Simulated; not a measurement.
Co(C5H4SeMe)(CO)2 (C8H7CoO2Se). Charge 0, multiplicity 3. Geometry PBE-D4/def2-SVP; atoms count from 1.

```tsv
atom	x (Å)	y (Å)	z (Å)
Co1	-0.168	1.472	0.326
C2	0.333	-0.850	0.761
Se3	-0.895	-2.283	0.922
C4	-1.352	-2.505	-0.969
C5	0.716	-0.005	1.847
C6	1.683	0.944	1.357
C7	1.856	0.712	-0.040
C8	0.960	-0.340	-0.431
H9	-2.102	-3.317	-1.009
H10	-0.464	-2.802	-1.557
H11	-1.796	-1.574	-1.367
H12	0.370	-0.096	2.884
H13	2.223	1.683	1.962
H14	2.531	1.258	-0.711
H15	0.863	-0.752	-1.442
C16	0.026	2.887	-0.776
O17	0.144	3.698	-1.601
C18	-1.922	1.041	0.102
O19	-3.006	0.828	-0.258
```

Single mean-field runs in def2-TZVP are fitted with def2-universal-jkfit. At PBE0-D4/def2-TZVP a singlet of charge 0 lies 0.61 eV below the triplet, each at its own geometry.

Estimate the Mulliken populations from the PBE0/def2-TZVP orbitals of the program.


| atom | charge (e) | spin (α − β) | d electrons |
| --- | --- | --- | --- |
| Co1 | 0.41 | 1.79 | 7.70 |
| C2 | 0.04 | 0.15 | – |
| Se3 | 0.05 | 0.01 | – |
| C4 | -0.46 | 0.00 | – |
| C5 | -0.24 | 0.01 | – |
| C6 | -0.16 | 0.02 | – |
| C7 | -0.21 | 0.10 | – |
| C8 | -0.23 | -0.05 | – |
| H9 | 0.16 | 0.00 | – |
| H10 | 0.15 | 0.00 | – |
| H11 | 0.16 | 0.00 | – |
| H12 | 0.13 | 0.00 | – |
| H13 | 0.13 | 0.00 | – |
| H14 | 0.14 | 0.00 | – |
| H15 | 0.13 | 0.00 | – |
| C16 | -0.02 | 0.01 | – |
| O17 | -0.09 | -0.04 | – |
| C18 | -0.01 | 0.03 | – |
| O19 | -0.08 | -0.03 | – |
Mulliken values depend strongly on the basis.

Where does the spin sit?

Summed by element: Co 1.79, C 0.28, Se 0.01, H -0.01, O -0.07, of 2 unpaired in all. Largest on single atoms: Co1 1.79, C2 0.15, C7 0.10.

And the Mayer bond orders between heavy atoms (over 0.3)?

Co1–C6 0.32 (2.18 Å); Co1–C16 0.90 (1.80 Å); Co1–C18 0.88 (1.82 Å); C2–Se3 1.10 (1.89 Å); C2–C5 1.24 (1.43 Å); C2–C8 1.16 (1.44 Å); Se3–C4 1.05 (1.96 Å); C5–C6 1.23 (1.44 Å); C6–C7 1.29 (1.43 Å); C7–C8 1.22 (1.44 Å); C16–O17 2.28 (1.16 Å); C18–O19 2.28 (1.16 Å).
